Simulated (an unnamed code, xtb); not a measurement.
One start, two levels: F2H4OSi2 (intended: SMILES O[Si@@H](F)[SiH2]F), every atom displaced at random, sigma 0.45 A.

```xyz
9

O     -0.9117    -2.1045     0.5369
Si     0.3303    -0.5410     0.7367
F      2.5663    -1.3396     1.2451
Si     0.1020    -0.0779    -1.4240
F     -1.4687     1.7856    -0.4134
H     -1.5691    -0.9297     0.9899
H      0.3771     0.8307     1.7989
H      0.9110     1.9323    -0.8789
H     -0.3372     0.4441    -2.5914
```
Charge 0, spin multiplicity 1.

With GFN2-xTB as run in xtb the first stationary point (minimum) lies 267.3 kcal/mol below the start; the intended bonds are there; point group C1.

Question: What does B3LYP (VWN5)/def2-TZVP, restricted (unnamed code) give from the same start?

Answer: The same connectivity: the first stationary point (minimum) lies 343.5 kcal/mol below the start; the intended bonds are there; point group C1.
Bonds (Å): O1–Si2 1.639, O1–H6 0.961, Si2–F3 1.611, Si2–Si4 2.357, Si2–H7 1.483, Si4–F5 1.614, Si4–H8 1.482, Si4–H9 1.481; angles (°): Si2–O1–H6 120.1, O1–Si2–F3 110.5, O1–Si2–Si4 107.2, O1–Si2–H7 110.8, F3–Si2–Si4 107.3, F3–Si2–H7 105.5, Si4–Si2–H7 115.5, Si2–Si4–F5 108.8, Si2–Si4–H8 111.0, Si2–Si4–H9 111.8, F5–Si4–H8 107.6, F5–Si4–H9 108.2, H8–Si4–H9 109.4.  Bonds are judged by distance (1.2 times the sum of covalent radii, 1.32 for bridging hydrogen, 1.5 where pieces are held stiffly; atoms across a flat four-ring of two O, N, S or halogen bridges, and doubly bridged s-block atoms, are not joined).
